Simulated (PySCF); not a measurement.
## C2H10GeOSi

The system: C2H10GeOSi, a small molecule; neutral, singlet. The structure, one conformer, was relaxed in the gas phase by PBE0-D3(BJ)/def2-SVP. No frequency run checks that it is a minimum.

SMILES: [CH3][GeH]([CH3])[O][SiH3]

```
atom   x (Å)   y (Å)   z (Å)
 Ge1  -0.523  -0.493   0.731
  C2  -1.135   1.333   1.002
  C3  -1.272  -1.284  -0.880
  O4   1.259  -0.457   0.554
 Si5   2.349   0.213  -0.486
  H6  -0.765  -1.373   1.972
  H7  -2.215   1.347   1.214
  H8  -0.950   1.937   0.101
  H9  -0.606   1.794   1.848
 H10  -0.839  -2.279  -1.057
 H11  -2.363  -1.388  -0.783
 H12  -1.059  -0.649  -1.753
 H13   2.141  -0.275  -1.889
 H14   3.726  -0.160  -0.048
 H15   2.240   1.708  -0.510
```

Shieldings: GIAO PBE0/pcSseg-1. Shifts are against computed references at the same level: C TMS (σ 184.4 ppm), H TMS (σ 31.27 ppm), Si TMS (σ 352.0 ppm). Core levels by delta-SCF with SCAN, pcX-2 on the ionised atom and pcseg-1 elsewhere, spin-free X2C (2p3/2 is the spin-free 2p value less a third of a first-order spin-orbit splitting); from the vacuum level, for chosen atoms.

Task: Give the NMR and core-level values of the distinct atoms.

Result: 
```
      atoms        bonded to  σ (ppm)  δ (ppm)  core level (eV)
        Ge1  2 C + 1 O + 1 H   1264.7        -                -
      C2 C3       1 Ge + 3 H    184.0      0.4        1s 290.31
         O4      1 Ge + 1 Si    320.9        -        1s 536.96
        Si5        1 O + 3 H    394.2    -42.2     2p3/2 107.05
         H6             1 Ge    26.05     5.22                -
   H7 H8 H9              1 C    30.83     0.43                -
H10 H11 H12              1 C    30.83     0.44                -
H13 H14 H15             1 Si    26.29     4.97                -
```

Values are those of this one static structure, with the three H of a rotating XH3 group averaged; atoms that internal rotation interchanges would show their mean in an NMR spectrum.

Task: By CAM-B3LYP/def2-SVPD (TDDFT singlets, Tamm-Dancoff triplets, ionisation by delta-SCF), where does absorption start, and what does vertical ionisation take?

Result: The lowest singlet lies at 7.12 eV (f 0.008), the strongest of the first 6 at 8.38 eV (f 0.023), the lowest triplet at 6.77 eV; vertical ionisation takes 10.11 eV.

Shieldings and excitations lack spin-orbit coupling, which matters at and next to atoms heavier than Zn.

Cost: 3 timed runs behind this (inputs of 15 atoms) took 25 s to 2.4 min of wall time each, on one thread of Arm Neoverse V1. Among them: PBE0/pcSseg-1 NMR shielding, 27 s; TDDFT CAM-B3LYP/def2-SVPD, 2.4 min. The times give a sense of scale, and aren't a controlled comparison. The hosts were shared with other jobs, which can slow a run.
